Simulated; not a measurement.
Reactions of `[NH2][Mo]([NH2])(=[O])=[S]`.

Computed with an electronic-structure code on PBE0-D4/def2-TZVP structures; ΔE is electronic, products minus reactants. CCSD(T)/CBS is the MP2 limit (def2-TZVPP, def2-QZVPP) plus CCSD(T) − MP2 in def2-TZVPP, frozen cores. This one scheme is used for every species. Functionals use def2-TZVPP. def2 core potentials past Kr. For Ge, In, Mo, Y outer-core shells are correlated without core-valence functions, which leaves a few kJ/mol of doubt a bond. Scalar relativity is left out up to krypton. Each species was taken in one conformer, which may not be the lowest.

```csv
reaction,PBE-D4 (kJ/mol),HF/CBS(def2) (kJ/mol),CCSD/CBS(def2) (kJ/mol),MP2/CBS(def2) (kJ/mol),CCSD(T)/CBS(def2) (kJ/mol)
`[NH2][Mo]([NH2])(=[O])=[S]` + `CC[SiH](C)F` → `[CH3][Mo]([NH2])(=[O])=[S]` + `C[SiH](F)CN`,107,100,99,110,102
`[NH2][Mo]([NH2])(=[O])=[S]` + `[CH3][GeH]([OH])[Cl]` → `[NH2][Mo](=[O])([OH])=[S]` + `[CH3][GeH]([NH2])[Cl]`,-12,-7,-8,-7,-8
`[NH2][Mo]([NH2])(=[O])=[S]` + `CO[SiH](O)Cl` → `[NH2][Mo](=[O])([OH])=[S]` + `CO[SiH](N)Cl`,13,22,21,21,20
`[NH2][Mo]([NH2])(=[O])=[S]` + `[NH2][Al]([F])[Cl]` → `[NH2][Mo](=[O])(=[S])[Cl]` + `[NH2][Al]([NH2])[F]`,6,12,5,-15,2
`[NH2][Mo]([NH2])(=[O])=[S]` + `C=[CH][AlH][Cl]` → `[NH2][Mo](=[O])(=[S])[Cl]` + `C=[CH][AlH][NH2]`,6,16,8,-12,4
`[NH2][Mo]([NH2])(=[O])=[S]` + `C[CH2][In]([F])[SH]` → `[NH2][Mo](=[O])([F])=[S]` + `C[CH2][In]([NH2])[SH]`,4,11,6,4,5
`[NH2][Mo]([NH2])(=[O])=[S]` + `C[O][Y]([CH3])[O]C` → `[CH3][Mo]([NH2])(=[O])=[S]` + `C[O][Y]([NH2])[O]C`,-49,-63,-63,-58,-60
```

Largest T1 diagnostic: 0.025, for `[NH2][Mo](=[O])([OH])=[S]`.

Wall times of runs on species here (6 to 15 atoms): PBE-D4/def2-TZVPP single point (19 runs), 1.1 to 6.5 s each on 2 to 4 threads, plus one NVIDIA H100 GPU for 3 of the runs; PBE0-D4/def2-TZVP vibrational analysis (14 runs), 56 s to 6.2 min each on 2 to 4 threads, plus one NVIDIA H100 GPU for one of the runs. They ran on various AMD EPYC, Arm Neoverse and Intel Xeon processors (where recorded). Some hosts and some GPUs were shared, so the times are rough. The program was a development build.
